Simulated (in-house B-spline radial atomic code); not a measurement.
Og³⁺. Computed with a B-spline radial atomic code. Model: all-electron spherical atom, spin shells full or empty, radial basis limit, no spin-orbit coupling, Breit or QED, empty-state partial waves extrapolated as (l+1/2)^-4, RPA, G0W0 and static COHSEX of the highest shell as one setting changes (uncorrelated shells keep exact exchange).

Configuration taken from the isoelectronic series.

Without the two-electron picture change, core correlation of heavy ions comes too large.

Given: element Og; charge 3; filled core Rn; hamiltonian one-electron scalar X2C; mean-field start PBE0; highest l of empty states 9; nuclear rms radius 6.1352 fm; highest mean-field shell 7p up.

Shell: 5f 7 7, 6d 5 5, 7s 1 1, 7p 3 0 (electrons up and down).

| lowest nl shells left uncorrelated | RPA correlation energy (hartree) | G0W0 level (eV) | G0W0 minus most complete (meV) | COHSEX level (eV) | linearised minus solved G0W0 (meV) |
| --- | --- | --- | --- | --- | --- |
| 0 | -11.348 | -38.404 | 0 | -40.067 | -7.9 |
| 1 | -10.801 | -38.404 | 0.1 | -40.067 | -7.9 |
| 2 | -10.523 | -38.404 | 0.2 | -40.067 | -7.9 |
| 3 | -9.788 | -38.404 | 0.3 | -40.066 | -7.9 |
| 4 | ? | ? | ? | ? | ? |
| 5 | -8.8942 | -38.405 | -1.2 | -40.07 | -7.9 |
| 6 | -7.7356 | -38.403 | 0.5 | -40.065 | -7.9 |
| 7 | -7.5421 | -38.404 | -0.6 | -40.067 | -7.9 |
| 8 | -6.945 | -38.409 | -5.6 | -40.079 | -8 |
| 9 | -5.868 | -38.404 | 0.3 | -40.071 | -7.9 |
| 10 | -4.2696 | -38.387 | 16.6 | -40.041 | -7.8 |
| 11 | -4.1197 | -38.389 | 15.1 | -40.047 | -7.9 |
| 12 | ? | ? | ? | ? | ? |
| 13 | -2.7207 | -38.382 | 21.4 | -40.042 | -7.8 |
| 14 | -2.5366 | -38.41 | -6.4 | -40.092 | -8 |
| 15 | -1.1013 | -38.285 | 118.8 | -39.86 | -7.4 |
| 16 | -0.75551 | -38.262 | 141.3 | -39.824 | -7.4 |
| 17 | -0.11282 | -38.011 | 392.9 | -39.222 | -6.7 |
| 18 | -0.049857 | -37.972 | 431.8 | -39.034 | -6.4 |

Problem. What follows for lowest nl shells left uncorrelated = 12?

Solution. RPA correlation energy -3.621 hartree; G0W0 level -38.4 eV; G0W0 minus most complete 3.8 meV; COHSEX level -40.074 eV; linearised minus solved G0W0 -7.9 meV.

Problem. What follows for lowest nl shells left uncorrelated = 4?

Solution. RPA correlation energy -9.5718 hartree; G0W0 level -38.404 eV; G0W0 minus most complete 0.1 meV; COHSEX level -40.066 eV; linearised minus solved G0W0 -7.9 meV.

Timing: 19 timed runs behind this needed 2.4 to 25 s of wall time each (median 11 s), on one thread of Arm Neoverse N1. The hosts were shared, so the times are rough.
